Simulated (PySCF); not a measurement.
PySCF job for C₂H₉NOSi₂, SMILES [SiH2](O)/C=N\[SiH2]C, PBE/def2-TZVP. Coordinates come from a B3LYP-D3(BJ)/def2-SVP optimisation. The structure was generated by enumeration; whether it is a known compound was not checked. One conformer was computed; it need not be the lowest.

```python
import numpy as np
from pyscf import gto, scf, dft, lo
from pyscf.data import radii
from pyscf.prop.polarizability import rks as pol

mol = gto.M(
    atom='''
    C     2.21237624    0.94803534    0.78385860
    Si    1.52126211    0.05635481   -0.71400922
    N     0.60130850   -1.33783803   -0.16707425
    C    -0.61780037   -1.48013130    0.16453711
    Si   -1.97872406   -0.13349274    0.18632840
    O    -1.29085962    1.38531038    0.29473676
    H     2.74616033    0.24277607    1.43970245
    H     2.91325479    1.74394179    0.48537662
    H     1.38449529    1.39975785    1.35196865
    H     2.60228655   -0.45729766   -1.59630273
    H     0.71034219    1.01386367   -1.55233691
    H    -0.93849730   -2.49446125    0.50375553
    H    -2.81755531   -0.31880370    1.39895999
    H    -2.82387227   -0.28594742   -1.03749285
    H    -0.82188477    1.71106050   -0.48484758
    ''',
    basis='def2-TZVP',
    charge=0,
    spin=0,
    max_memory=1600,
    verbose=4,
)
mf = dft.RKS(mol, xc='pbe').density_fit(auxbasis='def2-universal-jkfit')
mf.grids.level = 3
mf.conv_tol = 1e-10
mf.max_cycle = 100
mf.kernel()
mf.analyze()

# [left out here: the lines that compute and print the populations, bond orders and multipoles]
```

Log of the run:

```
[...]
MO #237 energy= 6.10636918152559   occ= 0
MO #238 energy= 6.22861965677902   occ= 0
MO #239 energy= 6.27241804680342   occ= 0
MO #240 energy= 6.29568006657242   occ= 0
MO #241 energy= 6.35725415604526   occ= 0
MO #242 energy= 6.41178582936281   occ= 0
MO #243 energy= 6.46163515196611   occ= 0
MO #244 energy= 6.5531668596776    occ= 0
MO #245 energy= 6.75988784668642   occ= 0
MO #246 energy= 6.8859844364881    occ= 0
MO #247 energy= 11.2257285657856   occ= 0
MO #248 energy= 11.3533060789142   occ= 0
MO #249 energy= 21.8928536560034   occ= 0
MO #250 energy= 22.1884002701772   occ= 0
MO #251 energy= 31.8412583576242   occ= 0
MO #252 energy= 43.1199595154152   occ= 0
 ** Mulliken pop on meta-lowdin orthogonal AOs  **
 ** Mulliken pop  **
pop of  0 C 1s            1.99985
pop of  0 C 2s            1.08397
pop of  0 C 3s            0.00164
pop of  0 C 4s            0.00272
pop of  0 C 5s            0.00021
pop of  0 C 2px           1.15178
pop of  0 C 2py           1.15485
pop of  0 C 2pz           1.18822
pop of  0 C 3px           0.00199
pop of  0 C 3py           0.00122
pop of  0 C 3pz           0.00180
pop of  0 C 4px           0.00042
pop of  0 C 4py           0.00033
pop of  0 C 4pz           0.00027
pop of  0 C 3dxy          0.00085
pop of  0 C 3dyz          0.00098
pop of  0 C 3dz^2         0.00051
pop of  0 C 3dxz          0.00071
pop of  0 C 3dx2-y2       0.00057
pop of  0 C 4dxy          0.00028
pop of  0 C 4dyz          0.00031
pop of  0 C 4dz^2         0.00029
pop of  0 C 4dxz          0.00034
pop of  0 C 4dx2-y2       0.00012
pop of  0 C 4f-3          0.00015
pop of  0 C 4f-2          0.00131
pop of  0 C 4f-1          0.00031
pop of  0 C 4f+0          0.00009
pop of  0 C 4f+1          0.00015
pop of  0 C 4f+2          0.00006
pop of  0 C 4f+3          0.00022
pop of  1 Si 1s           1.99998
pop of  1 Si 2s           1.99956
pop of  1 Si 3s           1.03396
pop of  1 Si 4s           0.00416
pop of  1 Si 5s           0.00032
pop of  1 Si 2px          1.99979
pop of  1 Si 2py          1.99978
pop of  1 Si 2pz          1.99979
pop of  1 Si 3px          0.77141
pop of  1 Si 3py          0.65902
pop of  1 Si 3pz          0.75892
pop of  1 Si 4px          0.00570
pop of  1 Si 4py          0.01068
pop of  1 Si 4pz          0.00771
pop of  1 Si 5px          0.00107
pop of  1 Si 5py          0.00129
pop of  1 Si 5pz          0.00090
pop of  1 Si 6px          0.00011
pop of  1 Si 6py          0.00014
pop of  1 Si 6pz          0.00012
pop of  1 Si 3dxy         0.00814
pop of  1 Si 3dyz         0.00744
pop of  1 Si 3dz^2        0.00366
pop of  1 Si 3dxz         0.00849
pop of  1 Si 3dx2-y2      0.01265
pop of  1 Si 4dxy         0.00226
pop of  1 Si 4dyz         0.00201
pop of  1 Si 4dz^2        0.00089
pop of  1 Si 4dxz         0.00248
pop of  1 Si 4dx2-y2      0.00116
pop of  1 Si 4f-3         0.00029
pop of  1 Si 4f-2         0.00106
pop of  1 Si 4f-1         0.00023
pop of  1 Si 4f+0         0.00023
pop of  1 Si 4f+1         0.00027
pop of  1 Si 4f+2         0.00032
pop of  1 Si 4f+3         0.00029
pop of  2 N 1s            1.99989
pop of  2 N 2s            1.40360
pop of  2 N 3s            0.00666
pop of  2 N 4s            0.00137
pop of  2 N 5s            0.00012
pop of  2 N 2px           1.32457
pop of  2 N 2py           1.52788
pop of  2 N 2pz           1.12106
pop of  2 N 3px           0.00571
pop of  2 N 3py           0.01066
pop of  2 N 3pz           0.00199
pop of  2 N 4px           0.00041
pop of  2 N 4py           0.00078
pop of  2 N 4pz           0.00032
pop of  2 N 3dxy          0.00181
pop of  2 N 3dyz          0.00139
pop of  2 N 3dz^2         0.00161
pop of  2 N 3dxz          0.00151
pop of  2 N 3dx2-y2       0.00329
pop of  2 N 4dxy          0.00026
pop of  2 N 4dyz          0.00029
pop of  2 N 4dz^2         0.00027
pop of  2 N 4dxz          0.00010
pop of  2 N 4dx2-y2       0.00031
pop of  2 N 4f-3          0.00027
pop of  2 N 4f-2          0.00022
pop of  2 N 4f-1          0.00007
pop of  2 N 4f+0          0.00017
pop of  2 N 4f+1          0.00020
pop of  2 N 4f+2          0.00024
pop of  2 N 4f+3          0.00063
pop of  3 C 1s            1.99986
pop of  3 C 2s            1.08659
pop of  3 C 3s            0.00436
pop of  3 C 4s            0.00180
pop of  3 C 5s            0.00026
pop of  3 C 2px           1.02907
pop of  3 C 2py           1.13733
pop of  3 C 2pz           0.87470
pop of  3 C 3px           0.00733
pop of  3 C 3py           0.00343
pop of  3 C 3pz           0.00196
pop of  3 C 4px           0.00311
pop of  3 C 4py           0.00056
pop of  3 C 4pz           0.00056
pop of  3 C 3dxy          0.00419
pop of  3 C 3dyz          0.00075
pop of  3 C 3dz^2         0.00150
pop of  3 C 3dxz          0.00144
pop of  3 C 3dx2-y2       0.00166
pop of  3 C 4dxy          0.00036
pop of  3 C 4dyz          0.00018
pop of  3 C 4dz^2         0.00019
pop of  3 C 4dxz          0.00024
pop of  3 C 4dx2-y2       0.00063
pop of  3 C 4f-3          0.00061
pop of  3 C 4f-2          0.00015
pop of  3 C 4f-1          0.00026
pop of  3 C 4f+0          0.00039
pop of  3 C 4f+1          0.00044
pop of  3 C 4f+2          0.00031
pop of  3 C 4f+3          0.00059
pop of  4 Si 1s           1.99998
pop of  4 Si 2s           1.99956
pop of  4 Si 3s           1.03382
pop of  4 Si 4s           0.00450
pop of  4 Si 5s           0.00035
pop of  4 Si 2px          1.99979
pop of  4 Si 2py          1.99978
pop of  4 Si 2pz          1.99979
pop of  4 Si 3px          0.74183
pop of  4 Si 3py          0.50209
pop of  4 Si 3pz          0.86108
pop of  4 Si 4px          0.00779
pop of  4 Si 4py          0.00984
pop of  4 Si 4pz          0.00977
pop of  4 Si 5px          0.00130
pop of  4 Si 5py          0.00189
pop of  4 Si 5pz          0.00045
pop of  4 Si 6px          0.00011
pop of  4 Si 6py          0.00018
pop of  4 Si 6pz          0.00007
pop of  4 Si 3dxy         0.01143
pop of  4 Si 3dyz         0.00819
pop of  4 Si 3dz^2        0.00577
pop of  4 Si 3dxz         0.00897
pop of  4 Si 3dx2-y2      0.00919
pop of  4 Si 4dxy         0.00207
pop of  4 Si 4dyz         0.00079
pop of  4 Si 4dz^2        0.00178
pop of  4 Si 4dxz         0.00266
pop of  4 Si 4dx2-y2      0.00233
pop of  4 Si 4f-3         0.00049
pop of  4 Si 4f-2         0.00027
pop of  4 Si 4f-1         0.00020
pop of  4 Si 4f+0         0.00014
pop of  4 Si 4f+1         0.00094
pop of  4 Si 4f+2         0.00026
pop of  4 Si 4f+3         0.00080
pop of  5 O 1s            1.99993
pop of  5 O 2s            1.64035
pop of  5 O 3s            0.00255
pop of  5 O 4s            0.00092
pop of  5 O 5s            0.00008
pop of  5 O 2px           1.74640
pop of  5 O 2py           1.65462
pop of  5 O 2pz           1.64698
pop of  5 O 3px           0.00528
pop of  5 O 3py           0.00496
pop of  5 O 3pz           0.00413
pop of  5 O 4px           0.00029
pop of  5 O 4py           0.00074
pop of  5 O 4pz           0.00033
pop of  5 O 3dxy          0.00199
pop of  5 O 3dyz          0.00198
pop of  5 O 3dz^2         0.00311
pop of  5 O 3dxz          0.00249
pop of  5 O 3dx2-y2       0.00174
pop of  5 O 4dxy          0.00034
pop of  5 O 4dyz          0.00022
pop of  5 O 4dz^2         0.00026
pop of  5 O 4dxz          0.00015
pop of  5 O 4dx2-y2       0.00029
pop of  5 O 4f-3          0.00017
pop of  5 O 4f-2          0.00024
pop of  5 O 4f-1          0.00015
pop of  5 O 4f+0          0.00002
pop of  5 O 4f+1          0.00025
pop of  5 O 4f+2          0.00006
pop of  5 O 4f+3          0.00021
pop of  6 H 1s            0.85426
pop of  6 H 2s            0.00400
pop of  6 H 3s            0.00244
pop of  6 H 2px           0.00016
pop of  6 H 2py           0.00025
pop of  6 H 2pz           0.00029
pop of  7 H 1s            0.85701
pop of  7 H 2s            0.00356
pop of  7 H 3s            0.00233
pop of  7 H 2px           0.00025
pop of  7 H 2py           0.00031
pop of  7 H 2pz           0.00014
pop of  8 H 1s            0.85074
pop of  8 H 2s            0.00427
pop of  8 H 3s            0.00259
pop of  8 H 2px           0.00034
pop of  8 H 2py           0.00013
pop of  8 H 2pz           0.00024
pop of  9 H 1s            1.08806
pop of  9 H 2s            0.00344
pop of  9 H 3s            0.00101
pop of  9 H 2px           0.00191
pop of  9 H 2py           0.00072
pop of  9 H 2pz           0.00128
pop of  10 H 1s           1.13600
pop of  10 H 2s           0.00328
pop of  10 H 3s           0.00174
pop of  10 H 2px          0.00106
pop of  10 H 2py          0.00120
pop of  10 H 2pz          0.00130
pop of  11 H 1s           0.88739
pop of  11 H 2s           0.00471
pop of  11 H 3s           0.00303
pop of  11 H 2px          0.00013
pop of  11 H 2py          0.00086
pop of  11 H 2pz          0.00014
pop of  12 H 1s           1.07913
pop of  12 H 2s           0.00386
pop of  12 H 3s           0.00068
pop of  12 H 2px          0.00120
pop of  12 H 2py          0.00014
pop of  12 H 2pz          0.00264
pop of  13 H 1s           1.09277
pop of  13 H 2s           0.00357
pop of  13 H 3s           0.00116
pop of  13 H 2px          0.00118
pop of  13 H 2py          0.00021
pop of  13 H 2pz          0.00270
pop of  14 H 1s           0.63764
pop of  14 H 2s           0.00596
pop of  14 H 3s           0.00594
pop of  14 H 2px          0.00142
pop of  14 H 2py          0.00132
pop of  14 H 2pz          0.00116
 [note: PySCF takes these on meta-Lowdin orbitals]
 ** Mulliken atomic charges  **
charge of    0C =     -0.59651
charge of    1Si =      0.69371
charge of    2N =     -0.41766
charge of    3C =     -0.16482
charge of    4Si =      0.76975
charge of    5O =     -0.72124
charge of    6H =      0.13860
charge of    7H =      0.13641
charge of    8H =      0.14168
charge of    9H =     -0.09642
charge of   10H =     -0.14458
charge of   11H =      0.10375
charge of   12H =     -0.08765
charge of   13H =     -0.10159
charge of   14H =      0.34655
Dipole moment(X, Y, Z, Debye): -0.14424,  0.45395, -0.19274
Mulliken charges [-0.4605  0.2537 -0.1947 -0.1125  0.3328 -0.4696  0.1404  0.1342  0.1514
 -0.0302 -0.0878  0.0998 -0.024  -0.0343  0.3014] spin [0. 0. 0. 0. 0. 0. 0. 0. 0. 0. 0. 0. 0. 0. 0.]
lowdin charges [-0.4607  0.1784  0.0157 -0.3487  0.163  -0.1076  0.1357  0.1338  0.1358
 -0.0282 -0.0449  0.1229 -0.0249 -0.0333  0.1632] spin [0. 0. 0. 0. 0. 0. 0. 0. 0. 0. 0. 0. 0. 0. 0.]
meta_lowdin charges [-0.5965  0.6937 -0.4177 -0.1648  0.7697 -0.7212  0.1386  0.1364  0.1417
 -0.0964 -0.1446  0.1038 -0.0876 -0.1016  0.3466] spin [0. 0. 0. 0. 0. 0. 0. 0. 0. 0. 0. 0. 0. 0. 0.]
IAO charges [-0.7314  0.8583 -0.4885 -0.2207  0.9073 -0.7683  0.1674  0.1645  0.17
 -0.1235 -0.1746  0.1296 -0.1179 -0.1352  0.3631] spin [0. 0. 0. 0. 0. 0. 0. 0. 0. 0. 0. 0. 0. 0. 0.]
bond order C1-Si2: Mayer 1.003, Wiberg (Lowdin) 1.245
bond order Si2-N3: Mayer 1.114, Wiberg (Lowdin) 1.330
bond order Si2-C4: Mayer 0.063, Wiberg (Lowdin) 0.293
bond order N3-C4: Mayer 1.931, Wiberg (Lowdin) 2.364
bond order N3-Si5: Mayer 0.060, Wiberg (Lowdin) 0.213
bond order C4-Si5: Mayer 0.940, Wiberg (Lowdin) 1.103
bond order Si5-O6: Mayer 1.197, Wiberg (Lowdin) 1.683
bond order C1-H7: Mayer 0.941, Wiberg (Lowdin) 0.898
bond order C1-H8: Mayer 0.941, Wiberg (Lowdin) 0.899
bond order C1-H9: Mayer 0.940, Wiberg (Lowdin) 0.894
bond order Si2-H10: Mayer 0.945, Wiberg (Lowdin) 0.919
bond order Si2-H11: Mayer 0.878, Wiberg (Lowdin) 0.885
bond order C4-H12: Mayer 0.892, Wiberg (Lowdin) 0.860
bond order Si5-H13: Mayer 0.931, Wiberg (Lowdin) 0.923
bond order Si5-H14: Mayer 0.915, Wiberg (Lowdin) 0.920
bond order Si5-H15: Mayer 0.033, Wiberg (Lowdin) 0.108
bond order O6-H15: Mayer 0.862, Wiberg (Lowdin) 1.005
dipole / D [-0.1442  0.454  -0.1927] traceless quadrupole (Buckingham) / D A [[ 1.2271  7.0425  2.3362]
 [ 7.0425 -0.8287 -3.9538]
 [ 2.3362 -3.9538 -0.3985]]
ESP charges [-0.643   0.6523 -0.5344  0.2385  0.3442 -0.5391  0.1907  0.1552  0.1743
 -0.1232 -0.1675  0.019  -0.0524 -0.0931  0.3787]
Isotropic polarizability 91.7691766009
Polarizability anisotropy 32.3867263768
 [note: both in bohr^3; this anisotropy is taken from the diagonal elements alone, so it depends on the axes; the rotation-invariant value, with the off-diagonal elements, is larger]
```

The calculation finished and met its thresholds.
